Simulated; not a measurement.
System: C$_{4}$H$_{9}$O, charge 0, multiplicity 2. It need not be the lowest isomer of its formula. 
Coordinates optimised at B3LYP-D3(BJ)/def2-TZVP:
SMILES: OC([CH2])CC
```xyz
14

C      1.6947     0.8120    -0.4399
C      0.5805    -0.1282    -0.1642
C     -0.7969     0.4951    -0.4065
C     -1.9429    -0.4922    -0.2229
O      0.6900    -0.6796     1.1588
H      1.5462     1.7056    -1.0304
H      2.6965     0.5570    -0.1217
H      0.6737    -1.0125    -0.8115
H     -0.9165     1.3456     0.2737
H     -0.8111     0.9058    -1.4209
H     -1.9274    -0.9207     0.7792
H     -2.9083    -0.0066    -0.3740
H     -1.8674    -1.3156    -0.9373
H      0.7815     0.0587     1.7735
```
Charge 0, spin multiplicity 2.

Total electronic energies in hartree. Valence correlation only, unless marked. UHF or UKS for open shells. No spin-orbit coupling. Non-relativistic. Basis-set limits of correlation are two-point, X^-3; Hartree-Fock from the larger set.

```
level                                program  energy (Eh)
----------------------------  --------------  -----------
HF/cc-pVDZ                           unnamed   -231.53966
PBE0/STO-3G                          unnamed   -229.79761
wB97X-V/def2-TZVPD                   unnamed            …
B2PLYP-D3(BJ)/def2-TZVPD     unnamed + dftd3            …
MP2/cc-pVQZ                          unnamed   -232.59918
MP2/CBS(cc-pVTZ,cc-pVQZ)             unnamed    -232.6440
RI-MP2/cc-pVTZ                       unnamed   -232.52134
CCSD/cc-pVDZ                         unnamed   -232.33730
CCSD(T)/CBS(cc-pVTZ,cc-pVQZ)         unnamed    -232.7190
```

Question: What belongs in the gaps?

Answer: 
- wB97X-V/def2-TZVPD, energy (Eh): -233.01959
- B2PLYP-D3(BJ)/def2-TZVPD, energy (Eh): -232.88865
